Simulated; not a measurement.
C2H8AlFO (SMILES COC.[F][AlH2]), singlet, at a GFN2-xTB geometry (such geometries of metal compounds can be far from the true shape), with bond 4-1 at 1.8 times its length; SC-NEVPT2/STO-3G, CASSCF(6,6).

Here is a job for the program.
Input:
```yaml
crystal:
  periodic: [false, false, false]
  atoms:
    - {symbol: Al, position_ang: [0.34895614, -1.19972222, 0.00705822]}
    - {symbol: H, position_ang: [1.50342642, -1.25158736, 1.04220817]}
    - {symbol: H, position_ang: [0.68880529, -1.50334634, -1.47595964]}
    - {symbol: F, position_ang: [-2.39792452, -1.88594297, 0.96427372]}
    - {symbol: C, position_ang: [1.28037710, 1.37475300, -0.55164260]}
    - {symbol: O, position_ang: [0.13389900, 0.68402688, -0.11170299]}
    - {symbol: C, position_ang: [-0.97366785, 1.51672575, 0.16334141]}
    - {symbol: H, position_ang: [1.62567208, 2.07899694, 0.21019453]}
    - {symbol: H, position_ang: [2.04332255, 0.61661254, -0.72265695]}
    - {symbol: H, position_ang: [1.07775881, 1.90966413, -1.48352236]}
    - {symbol: H, position_ang: [-1.27972620, 2.06016570, -0.73523238]}
    - {symbol: H, position_ang: [-0.73221695, 2.22937365, 0.95723560]}
    - {symbol: H, position_ang: [-1.78112134, 0.86402579, 0.48980565]}
basis:
  gaussian:
    orbitals: STO-3G
magnetization: {spin_polarized: false}
correlation: {method: sc_nevpt2, electrons: all, active_space: {window: {electrons: 6, orbitals: 6}}}
```

Output, abridged:

```
Functional definition: HF
488 factors; integrals over basis functions are off by at most 3.1e-5 eV
mean field evaluation 1: about -13331.6656 eV, gradient 2.2e1 eV
mean field evaluation 2: about -13331.8738 eV, gradient 2.2e1 eV
mean field evaluation 4: about -13336.0779 eV, gradient 5.5e0 eV
mean field evaluation 8: about -13336.3295 eV, gradient 4.5e-4 eV
mean field -13336.32952986 eV, -490.1010705335 hartree, gradient 3.1e-6 eV, S^2 0.000000; 0 other end points of the search recorded, 0 dependent functions left out; unrestricted orbitals would lower it
reference -13336.32952986 eV, -490.1010705335 hartree; 25, 25 occupied and 12, 12 virtual orbitals, 488 factors
state -13341.12241276 eV, -490.2772057312 hartree
state -13341.12241276 eV, -490.2772057312 hartree; corrected -13344.92696170 eV, -490.4170203262 hartree
Total energy: -13344.92696170 eV, -490.4170203262 hartree
```
